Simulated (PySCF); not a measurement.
Compound: C7H10F (doublet state).
Z-matrix (Å and degrees, GFN2-xTB geometry), rows numbered from 1:
```
C 
C   1  1.4890
C   2  1.3263  1  127.69
C   3  1.5157  2  112.38  1  -177.64
C   4  1.4771  3  108.01  2   106.38
F   5  1.3495  4  117.81  3    92.09
C   4  1.5449  3  102.82  2   -12.73
C   2  1.5053  1  120.75  3  -179.77
H   1  1.0900  2  110.31  3  -118.43
H   1  1.0900  2  110.07  3   122.94
H   1  1.0869  2  110.94  3     2.25
H   3  1.0758  2  126.64  1    -1.81
H   4  1.0930  3  111.99  2  -133.87
H   5  1.0772  4  123.30  3   -58.18
H   7  1.0893  4  109.17  3  -100.69
H   7  1.0883  4  111.33  3   139.90
H   8  1.0932  2  109.79  1    69.65
H   8  1.0910  2  111.75  1   -49.42
```

The hyperfine couplings belong to this conformer and change with its torsions.

As a line formula: `CC1=C[C@H]([CH]F)CC1` [radical].

Theory: PySCF 2.14.0, UKS B3LYP, pcH-1 on C F H, non-relativistic, mean-field spin-orbit, GIAO. One conformer (not necessarily the lowest) at the GFN2-xTB geometry, without solvent, vibrations or thermal averaging. A GFN2-xTB geometry isn't a minimum of the functional, and hyperfine couplings can be far from their values at a DFT geometry. No stability test was run, so a lower SCF solution isn't excluded.

Computed for the main isotopes (class means, splittings of 0.05 mT or more): g = 2.0036; F6 19F +161.1 MHz (5.75 mT); H14 1H -40.9 MHz (1.46 mT); H13 1H +13.8 MHz (0.49 mT); H9/H10/H11 1H +4.7 MHz (0.17 mT); H17 1H +3.7 MHz (0.13 mT); H12 1H -1.8 MHz (0.06 mT); 128 first-order lines, 8.39 mT wide.

Task: What changes when 1H at H17 is replaced by 2H?

Result: At a fixed geometry a is proportional to g_N: 0.85744/5.58569 = 0.1535, so a goes from +3.7 to +0.6 MHz (0.020 mT). The spin goes from 1/2 to 1, so the 1:1 doublet becomes a 1:1:1 triplet. The spectrum then has 192 first-order lines over 8.30 mT, counting the new splitting although it is under 0.05 mT.

Task: Where do the 13C satellites of C5 appear, and how strong are they?

Result: a = +163.6 MHz, or 5.83 mT in magnitude, and I = 1/2, so to first order each main line has two satellites, at ±2.92 mT. The isotope's abundance is about 1.07 %, shared among 2 lines, so each has 0.54 % of the main line's intensity.

Task: Where do the 13C satellites of C3 appear, and how strong are they?

Result: a = +58.6 MHz, or 2.09 mT in magnitude, and I = 1/2, so to first order each main line has two satellites, at ±1.05 mT. The isotope's abundance is about 1.07 %, shared among 2 lines, so each has 0.54 % of the main line's intensity.

Task: Give position and intensity of the satellites from 13C at C7.

Result: a = +23.2 MHz, or 0.83 mT in magnitude, and I = 1/2, so to first order each main line has two satellites, at ±0.41 mT. The isotope's abundance is about 1.07 %, shared among 2 lines, so each has 0.54 % of the main line's intensity.

Means are taken over nuclei equivalent by connectivity, which assumes that they swap fast. The three 1H nuclei of mean +4.7 MHz run from 0.1 to 9.7 MHz in the frozen geometry.

Timing: the PySCF run behind this (18 atoms in its input) took 84 s of wall time on one thread of Arm Neoverse V1, with a peak memory of 0.97 GiB. The host was shared with other jobs.
